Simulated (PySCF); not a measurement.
Ligand exchange on a metal centre used in film growth or etching (Mo Cl-OH). All species are isolated molecules in the gas phase. One relaxed conformer stands for each flexible species; it need not be the lowest. In the def2 sets, heavy atoms carry core potentials. All members: neutral, multiplicity 1. Level: B3LYP-D3(BJ)/def2-TZVP // r2SCAN-D4/def2-SVP (PySCF), beside PBE-D3(BJ)/def2-TZVP // r2SCAN-D4/def2-SVP (PySCF) at the same geometries. B3LYP has the VWN-RPA correlation part, as in Gaussian. 

| species | HOMO–LUMO gap, PBE (eV) | HOMO–LUMO gap, B3LYP-D3(BJ) (eV) |
|---|---|---|
| [Mo(Cl)5(OH)] | 1.48 | 2.75 |
| [Mo(Cl)6] | 1.56 | 2.84 |
| [Mo(Cl)2(OH)4] | 2.05 | 3.45 |
| [Mo(Cl)(OH)5] | 2.42 | 3.93 |
| [Mo(OH)6] | 3.00 | withheld |

Problem. Fit y = a + b·x, y being the HOMO–LUMO gap at the first level, to the 4 complete rows by least squares, with x = the PBE value in eV. Give a, b and the rms residual, and predict the withheld value.

Solution. Means of the 4 rows: x̄ = 1.8775, ȳ = 3.2425 eV. Σ(x − x̄)² = 0.58287 and Σ(x − x̄)(y − ȳ) = 0.73233, so b = 1.256 and a = ȳ − b·x̄ = 0.884 eV. The rms residual is 0.007 eV. At x = 3 the line gives 4.65 eV, outside the range of the fitted rows. The run for [Mo(OH)6] gave 4.75 eV, so the line is off by 0.10 eV, more than twice the rms residual.

Codes: PySCF.
